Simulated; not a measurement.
A set of 12 reactions (group exchange), with CCSD(T)/CBS values in kJ/mol:

```
                                                                           reaction     ΔE
                          `S[SiH2]CCl` + `F[CH2][GeH3]` → `ClC[SiH2][GeH3]` + `FCS`   55.8
                                  `C=CC[SiH2]F` + `BCSCF` → `BCS[SiH2]F` + `C=CCCF`  -66.1
                             `NC1O[SiH2]1` + `[AlH3]` → `[AlH2][CH]1O[SiH2]1` + NH₃  -57.3
                 `C[SiH](N)[SiH2]N` + `C[SiH2]Cl` → `N[SiH2]C[SiH2]Cl` + `C[SiH2]N`  -17.6
                         `FC[SiH](F)[AlH2]` + `FBF` → `F[B](F)[AlH2]` + `FC[SiH2]F`   21.9
                                      `C=CCN[SiH3]` + `CCl` → `C=CCCl` + `CN[SiH3]`    3.2
`F[SiH]([SiH3])[CH2][AlH2]` + `N=C(F)Cl` → `N=C(F)[SiH](F)[SiH3]` + `[AlH2][CH2]Cl`   45.7
                                   `[Br][GaH][Br]` + `OI` → `[OH][GaH][Br]` + `BrI`  -47.5
                                      `C=NC(=C)F` + GeH₄ → `C=N[C](=C)[GeH3]` + H–F  -47.4
                          `[CH3][GeH2][C]#CF` + `BC` → `B[CH2][GeH2][CH3]` + `C#CF`   17.2
                         `[GaH2][C]1=NC1` + `CC(N)S` → `C[CH](N)[GaH2]` + `SC1=NC1`   26.6
                           `[SiH3][SiH2][TeH]` + `C#CN` → `NC#C[SiH2][SiH3]` + H₂Te   21.2
```

Calculated with an electronic-structure code (gas phase, PBE0-D4/def2-TZVP geometries, no zero-point term in ΔE). CCSD(T)/CBS adds triple-zeta CCSD(T) − MP2 to the extrapolated MP2 energy (def2 sets, frozen cores). This one scheme is used for every species. Functionals use def2-TZVPP. B3LYP here is the variant with VWN-RPA as its local correlation; programs differ in this. Elements past krypton have def2 core potentials. For Br, Ga, Ge, I, Te outer-core shells are correlated without core-valence functions, which leaves a few kJ/mol of doubt a bond. Scalar relativity is left out up to krypton. Each species was taken in one conformer, which may not be the lowest. Close contacts that the SMILES don't draw, and that count in the energies: Ga···N 2.54 Å in `C[CH](N)[GaH2]`.

Q: Give the mean, mean absolute and largest difference (level minus CCSD(T)/CBS, kJ/mol) for: B3LYP-D4, ωB97X-V, ωB97M-V, B2PLYP, PBE0, B3LYP, MP2/def2-TZVPP, SCS-MP2/def2-TZVPP, CCSD/def2-TZVPP, CCSD(T)/def2-TZVPP, MP2/def2-QZVPP, SCS-MP2/def2-QZVPP, MP2/CBS(def2), CCSD/CBS(def2). (Best estimate.)

A: Computed: 
```
             level  mean  mean absolute  largest
          B3LYP-D4   2.1            5.9     23.8
           ωB97X-V   4.0            5.9     26.7
           ωB97M-V   2.6            4.9     22.5
            B2PLYP   1.7            5.2     21.3
              PBE0   4.2            7.5     27.4
             B3LYP   2.5            8.2     36.3
    MP2/def2-TZVPP   0.2            3.3      9.2
SCS-MP2/def2-TZVPP   0.8            4.1      8.5
   CCSD/def2-TZVPP   1.6            4.1     10.4
CCSD(T)/def2-TZVPP   1.3            2.9     -8.5
    MP2/def2-QZVPP  -0.6            3.2    -11.1
SCS-MP2/def2-QZVPP   0.2            3.1      6.8
     MP2/CBS(def2)  -1.1            3.9    -14.1
    CCSD/CBS(def2)   0.3            2.0     -5.4
```

The largest T1 diagnostic in the set is 0.014, for `[AlH2][CH]1O[SiH2]1` (customary mark 0.02).

CCSD(T)/CBS is a level of theory with its own doubt, and the functionals carry their triple-zeta basis error, so these figures describe this set and don't rank the functionals.

Wall-clock times of runs on species here (2 to 15 atoms): PBE0-D4/def2-TZVPP single point (48 runs), 0.15 to 7 s each on 2 to 4 threads, plus one NVIDIA H100 GPU for one of the runs; wB97X-V/def2-TZVPP single point (48 runs), 0.4 to 14 s each on 2 to 4 threads, plus one NVIDIA H100 GPU for one of the runs; wB97M-V/def2-TZVPP single point (48 runs), 0.55 to 21 s each on 2 to 4 threads, plus one NVIDIA H100 GPU for one of the runs; CCSD(T)/def2-QZVPP single point (12 runs), 0.75 s to 2.9 min each on 2 to 4 threads, plus one NVIDIA H100 GPU for 2 of the runs; PBE0-D4/def2-TZVP relaxation (48 runs), 0.76 to 99 s each on 2 to 4 threads, plus one NVIDIA H100 GPU for 3 of the runs; PBE0-D4/def2-TZVP vibrational analysis (41 runs), 1.2 s to 4.2 min each on 2 to 4 threads, plus one NVIDIA H100 GPU for 2 of the runs. They ran on various AMD EPYC, Arm Neoverse and Intel Xeon processors (where recorded). Some hosts and some GPUs were shared with other jobs. The program was a development build.
